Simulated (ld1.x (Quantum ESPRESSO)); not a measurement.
# PBE TM semilocal dataset for Ag, scalar-relativistic all-electron reference.

Input for ld1.x (Quantum ESPRESSO) 7.5:

```
&input
   title='Ag', zed=47., rel=1, dft='PBE', iswitch=3,
   config='[Kr] 4d10 5s1 5p0',
   nld=3, rlderiv=1.80, eminld=-9.0, emaxld=5.0, deld=0.04
 /
 &inputp
   pseudotype=1, tm=.true., lloc=2,
   nlcc=.false.,
   file_pseudopw='Ag.pp', file_wfcaegen='ae.wfc', file_wfcncgen='nc.wfc'
 /
3
4S  1  0   2.00   0.00  1.00  1.00  0.0
4P  2  1   6.00   0.00  1.10  1.10  0.0
4D  3  2  10.00   0.00  1.65  1.65  0.0
 &test
   configts(1)='4s2 4p6 4d10 5s1 5p0'
 /
```

Command:

```bash
ld1.x < Ag.in > Ag.out
```

The program printed (shortened: banner, matrices, multipoles, cross overlaps and the repeated all-electron block are left out):

```
Program LD1 v.7.5
     --------------------------- All-electron run ----------------------------

     Ag
     scalar relativistic calculation

     atomic number is 47.00
     dft =PBE   lsd =0 sic =0 latt =0  beta=0.20 tr2=1.0E-14
     Exchange-correlation= PBE
                           (   1   4   3   4   0   0   0)
     mesh =1237 r(mesh) =  99.46963 a.u. xmin = -7.00 dx = 0.01250
     1 Ry =  13.60569312 eV, c = 137.03599908

     n l     nl                  e(Ry)          e(Ha)          e(eV)
     1 0     1S 1( 2.00)     -1861.7536      -930.8768    -25330.4483
     2 0     2S 1( 2.00)      -274.1154      -137.0577     -3729.5296
     2 1     2P 1( 6.00)      -245.8688      -122.9344     -3345.2153
     3 0     3S 1( 2.00)       -50.2523       -25.1262      -683.7174
     3 1     3P 1( 6.00)       -40.9750       -20.4875      -557.4932
     4 0     4S 1( 2.00)        -6.9861        -3.4931       -95.0511
     4 1     4P 1( 6.00)        -4.3046        -2.1523       -58.5668
     3 2     3D 1(10.00)       -26.3476       -13.1738      -358.4778
     4 2     4D 1(10.00)        -0.5471        -0.2735        -7.4433
     5 0     5S 1( 1.00)        -0.3237        -0.1619        -4.4046
     5 1     5P 1( 0.00)        -0.0541        -0.0271        -0.7367

     final scf error:  5.8E-15 reached in  29 iterations

     Etot =  -10632.075544 Ry,   -5316.037772 Ha, -144656.757108 eV

     Ekin =   11045.682223 Ry,    5522.841111 Ha,  150284.162659 eV
     Encl =  -25700.050737 Ry,  -12850.025369 Ha, -349667.003579 eV
     Eh   =    4320.465290 Ry,    2160.232645 Ha,   58782.924888 eV
     Exc  =    -298.172319 Ry,    -149.086160 Ha,   -4056.841075 eV

     normalization and overlap integrals

     s(1S/1S) =  1.000000  <r> =   0.0311  <r2> =    0.0013  r(max) =   0.0202
     s(2S/2S) =  1.000000  <r> =   0.1349  <r2> =    0.0215  r(max) =   0.1136
     s(2P/2P) =  1.000000  <r> =   0.1177  <r2> =    0.0169  r(max) =   0.0907
     s(3S/3S) =  1.000000  <r> =   0.3685  <r2> =    0.1553  r(max) =   0.3328
     s(3P/3P) =  1.000000  <r> =   0.3676  <r2> =    0.1569  r(max) =   0.3246
     s(4S/4S) =  1.000000  <r> =   0.9120  <r2> =    0.9431  r(max) =   0.8186
     s(4P/4P) =  1.000000  <r> =   1.0010  <r2> =    1.1499  r(max) =   0.8714
     s(3D/3D) =  1.000000  <r> =   0.3458  <r2> =    0.1425  r(max) =   0.2725
     s(4D/4D) =  1.000000  <r> =   1.4179  <r2> =    2.5077  r(max) =   1.0381
     s(5S/5S) =  1.000000  <r> =   3.1661  <r2> =   11.7172  r(max) =   2.4902
     s(5P/5P) =  1.000000  <r> =   5.3534  <r2> =   35.0967  r(max) =   3.8569

     ------------------------ End of All-electron run ------------------------

     --------------------- Generating NC pseudopotential ---------------------

      Generating local pot.: lloc=2, matching radius rcloc =   1.6500

      Wfc   4S  rcut= 1.000  Using Troullier-Martins method

      Wfc   4P  rcut= 1.105  Using Troullier-Martins method

     ------------------- End of pseudopotential generation -------------------

     Computing logarithmic derivative in   1.81053
     Computing logarithmic derivative in   1.81053
     Computing the partial wave expansion
     R is outside the sphere for l=    0 j= 0.00
     R is outside the sphere for l=    1 j= 0.00
       no projector for channel:   2

     ---------------------- Testing the pseudopotential ----------------------

     Ag
     scalar relativistic calculation

     atomic number is 47.00   valence charge is 19.00
     dft =PBE   lsd =0 sic =0 latt =0  beta=0.20 tr2=1.0E-14
     mesh =1237 r(mesh) =  99.46963 xmin = -7.00 dx = 0.01250

     n l     nl             e AE (Ry)        e PS (Ry)    De AE-PS (Ry)
     1 0     4S   1( 2.00)       -6.98613       -6.98626        0.00014
     2 1     4P   1( 6.00)       -4.30458       -4.30466        0.00008
     3 2     4D   1(10.00)       -0.54707       -0.54707        0.00000
     2 0     5S   1( 1.00)       -0.32373       -0.33071        0.00697  !
     3 1     5P   1( 0.00)       -0.05415       -0.05491        0.00076

     eps = 4.5E-15  iter = 22

     Etot =  -10632.075544 Ry,   -5316.037772 Ha, -144656.757108 eV
     Etotps =  -292.832107 Ry,    -146.416054 Ha,   -3984.183788 eV

     Ekin =     107.483823 Ry,      53.741912 Ha,    1462.391913 eV
     Encl =    -641.128596 Ry,    -320.564298 Ha,   -8722.998927 eV
     Ehrt =     255.674694 Ry,     127.837347 Ha,    3478.631429 eV
     Ecxc =     -27.951931 Ry,     -13.975965 Ha,    -380.305389 eV
     Epseu=      13.089902 Ry,       6.544951 Ha,     178.097186 eV

     ---------------------- End of pseudopotential test ----------------------
```

Generation and configuration tests took about 1.9 s on one core of a shared server CPU.

Transferability test of the new file with ld1.x, input:

```
&input
   title='Ag', zed=47., rel=1, dft='PBE', iswitch=2,
   config='[Kr] 4d10 5s1 5p0'
 /
 &test
   file_pseudo='Ag.pp', nconf=8,
   configts(1)='4s2 4p6 4d10 5s1 5p0',
   configts(2)='4s2 4p6 4d10 5s0 5p0',
   configts(3)='4s2 4p6 4d9 5s0 5p0',
   configts(4)='4s2 4p6 4d8 5s0 5p0',
   configts(5)='4s2 4p6 4d10 5s0 5p1',
   configts(6)='4s2 4p5 4d10 5s1 5p0',
   configts(7)='4s2 4p6 4d9 5s1 5p0',
   configts(8)='4s2 4p6 4d10 5s0.5 5p0'
 /
```

```bash
ld1.x < Ag.test.in > Ag.test.out
```

Pseudopotential blocks of its output, shortened (energy terms left out):

```
     ---------------------- Testing the pseudopotential ----------------------

     n l     nl             e AE (Ry)        e PS (Ry)    De AE-PS (Ry)
     1 0     4S   1( 2.00)       -6.98613       -6.98626        0.00014
     2 1     4P   1( 6.00)       -4.30458       -4.30466        0.00008
     3 2     4D   1(10.00)       -0.54707       -0.54707        0.00000
     2 0     5S   1( 1.00)       -0.32373       -0.33071        0.00697  !
     3 1     5P   1( 0.00)       -0.05415       -0.05491        0.00076

     eps = 1.8E-15  iter = 25

     Etot =  -10632.075544 Ry,   -5316.037772 Ha, -144656.757108 eV
     Etotps =  -292.832108 Ry,    -146.416054 Ha,   -3984.183802 eV

     ---------------------- End of pseudopotential test ----------------------

          ---------------------- Testing the pseudopotential ----------------------

     n l     nl             e AE (Ry)        e PS (Ry)    De AE-PS (Ry)
     1 0     4S   1( 2.00)       -7.59065       -7.59654        0.00589  !
     2 1     4P   1( 6.00)       -4.91145       -4.91696        0.00551  !
     3 2     4D   1(10.00)       -1.14941       -1.15420        0.00478
     2 0     5S   1( 0.00)       -0.82952       -0.84161        0.01209  !
     3 1     5P   1( 0.00)       -0.46274       -0.46682        0.00408

     eps = 5.3E-15  iter = 24

     Etot =  -10631.505396 Ry,   -5315.752698 Ha, -144648.999851 eV
     Etotps =  -292.252365 Ry,    -146.126183 Ha,   -3976.295994 eV
     dEtot_ae =       0.570148 Ry
     dEtot_ps =       0.579743 Ry,   Delta E=      -0.009595 Ry

     ---------------------- End of pseudopotential test ----------------------

          ---------------------- Testing the pseudopotential ----------------------

     n l     nl             e AE (Ry)        e PS (Ry)    De AE-PS (Ry)
     1 0     4S   1( 2.00)       -8.64340       -8.65052        0.00712  !
     2 1     4P   1( 6.00)       -5.95168       -5.95855        0.00687  !
     3 2     4D   1( 9.00)       -2.12347       -2.12945        0.00598  !
     2 0     5S   1( 0.00)       -1.52825       -1.54587        0.01762  !
     3 1     5P   1( 0.00)       -1.05448       -1.06156        0.00708  !

     eps = 8.3E-15  iter = 25

     Etot =  -10629.880051 Ry,   -5314.940025 Ha, -144626.885902 eV
     Etotps =  -290.621480 Ry,    -145.310740 Ha,   -3954.106675 eV
     dEtot_ae =       2.195493 Ry
     dEtot_ps =       2.210628 Ry,   Delta E=      -0.015135 Ry

     ---------------------- End of pseudopotential test ----------------------

          ---------------------- Testing the pseudopotential ----------------------

     n l     nl             e AE (Ry)        e PS (Ry)    De AE-PS (Ry)
     1 0     4S   1( 2.00)       -9.82713       -9.83480        0.00766  !
     2 1     4P   1( 6.00)       -7.11735       -7.12506        0.00770  !
     3 2     4D   1( 8.00)       -3.21492       -3.22147        0.00656  !
     2 0     5S   1( 0.00)       -2.31048       -2.33485        0.02437  !
     3 1     5P   1( 0.00)       -1.74292       -1.75386        0.01094  !

     eps = 8.9E-15  iter = 23

     Etot =  -10627.219911 Ry,   -5313.609956 Ha, -144590.692866 eV
     Etotps =  -287.954698 Ry,    -143.977349 Ha,   -3917.823251 eV
     dEtot_ae =       4.855632 Ry
     dEtot_ps =       4.877411 Ry,   Delta E=      -0.021778 Ry

     ---------------------- End of pseudopotential test ----------------------

          ---------------------- Testing the pseudopotential ----------------------

     n l     nl             e AE (Ry)        e PS (Ry)    De AE-PS (Ry)
     1 0     4S   1( 2.00)       -7.13467       -7.13784        0.00318
     2 1     4P   1( 6.00)       -4.45436       -4.45723        0.00288
     3 2     4D   1(10.00)       -0.69327       -0.69557        0.00230
     2 0     5S   1( 0.00)       -0.42303       -0.43191        0.00889  !
     3 1     5P   1( 1.00)       -0.12424       -0.12591        0.00167

     eps = 3.1E-15  iter = 23

     Etot =  -10631.791410 Ry,   -5315.895705 Ha, -144652.891267 eV
     Etotps =  -292.541224 Ry,    -146.270612 Ha,   -3980.226123 eV
     dEtot_ae =       0.284134 Ry
     dEtot_ps =       0.290884 Ry,   Delta E=      -0.006750 Ry

     ---------------------- End of pseudopotential test ----------------------

          ---------------------- Testing the pseudopotential ----------------------

     n l     nl             e AE (Ry)        e PS (Ry)    De AE-PS (Ry)
     1 0     4S   1( 2.00)       -8.02737       -8.03006        0.00269
     2 1     4P   1( 5.00)       -5.32432       -5.32633        0.00201
     3 2     4D   1(10.00)       -1.47791       -1.47821        0.00030
     2 0     5S   1( 1.00)       -0.94656       -0.95915        0.01259  !
     3 1     5P   1( 0.00)       -0.53977       -0.54302        0.00325

     eps = 1.5E-15  iter = 14

     Etot =  -10627.280108 Ry,   -5313.640054 Ha, -144591.511885 eV
     Etotps =  -288.032751 Ry,    -144.016375 Ha,   -3918.885217 eV
     dEtot_ae =       4.795435 Ry
     dEtot_ps =       4.799357 Ry,   Delta E=      -0.003922 Ry

     ---------------------- End of pseudopotential test ----------------------

          ---------------------- Testing the pseudopotential ----------------------

     n l     nl             e AE (Ry)        e PS (Ry)    De AE-PS (Ry)
     1 0     4S   1( 2.00)       -7.92300       -7.92306        0.00006
     2 1     4P   1( 6.00)       -5.23074       -5.23105        0.00031
     3 2     4D   1( 9.00)       -1.41433       -1.41475        0.00042
     2 0     5S   1( 1.00)       -0.93802       -0.94980        0.01178  !
     3 1     5P   1( 0.00)       -0.53653       -0.53956        0.00303

     eps = 1.4E-15  iter = 13

     Etot =  -10631.108892 Ry,   -5315.554446 Ha, -144643.605148 eV
     Etotps =  -291.865127 Ry,    -145.932564 Ha,   -3971.027356 eV
     dEtot_ae =       0.966651 Ry
     dEtot_ps =       0.966981 Ry,   Delta E=      -0.000330 Ry

     ---------------------- End of pseudopotential test ----------------------

          ---------------------- Testing the pseudopotential ----------------------

     n l     nl             e AE (Ry)        e PS (Ry)    De AE-PS (Ry)
     1 0     4S   1( 2.00)       -7.27486       -7.27776        0.00290
     2 1     4P   1( 6.00)       -4.59451       -4.59721        0.00271
     3 2     4D   1(10.00)       -0.83550       -0.83785        0.00235
     2 0     5S   1( 0.50)       -0.56705       -0.57652        0.00947  !
     3 1     5P   1( 0.00)       -0.24582       -0.24807        0.00224

     eps = 4.6E-15  iter = 25

     Etot =  -10631.853820 Ry,   -5315.926910 Ha, -144653.740399 eV
     Etotps =  -292.606229 Ry,    -146.303114 Ha,   -3981.110557 eV
     dEtot_ae =       0.221724 Ry
     dEtot_ps =       0.225879 Ry,   Delta E=      -0.004155 Ry

     ---------------------- End of pseudopotential test ----------------------
```
